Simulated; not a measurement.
One change: `C[O][Hf]([Cl])([N](C)C)[N](C)C` becomes `C[N](C)[Hf]([OH])([Cl])[N](C)C`.

PBE0-D4/def2-TZVP geometries, multiplicity 1. Each molecule was computed in one conformer, which needn't be the lowest.

Elements past krypton have def2 core potentials.

| property | `C[O][Hf]([Cl])([N](C)C)[N](C)C` |
| --- | --- |
| LUMO energy (B3LYP/def2-TZVPP) / eV | -0.09 |
| size of the dipole moment (B3LYP/def2-TZVPP) / D | 3.11 |
| HOMO energy (PBE0/def2-TZVPP) / eV | -6.31 |
| HOMO–LUMO gap (B3LYP/def2-TZVPP) / eV | 6.01 |
| LUMO energy (ωB97M-V/def2-TZVPP) / eV | 1.33 |
| HOMO–LUMO gap (ωB97M-V/def2-TZVPP) / eV | 9.91 |

Task: What does the change do to each property? (Estimate.)

Result: The calculation gave: 
| property | `C[N](C)[Hf]([OH])([Cl])[N](C)C` | shift |
| --- | --- | --- |
| LUMO energy (B3LYP/def2-TZVPP) / eV | -0.19 | -0.10 |
| size of the dipole moment (B3LYP/def2-TZVPP) / D | 3.21 | 0.10 |
| HOMO energy (PBE0/def2-TZVPP) / eV | -6.40 | -0.09 |
| HOMO–LUMO gap (B3LYP/def2-TZVPP) / eV | 6.01 | 0.00 |
| LUMO energy (ωB97M-V/def2-TZVPP) / eV | 1.25 | -0.08 |
| HOMO–LUMO gap (ωB97M-V/def2-TZVPP) / eV | 9.92 | 0.01 |

Dipoles are sizes alone; their direction can turn.

B3LYP here is the variant with VWN-RPA as its local correlation; programs differ in this.

Positive LUMOs are unbound, so they and the gaps depend on the basis.

Wall-clock times of runs on species here (22 to 25 atoms): PBE0-D4/def2-TZVPP single point (2 runs), 2.7 to 16 s each; PBE0-D4/def2-TZVP relaxation (2 runs), 81 s to 5.1 min each. They ran on one NVIDIA H100 GPU, with 4 threads of AMD EPYC 7R13 (where recorded). Some hosts and some GPUs were shared, so the times are rough. The program was a development build.
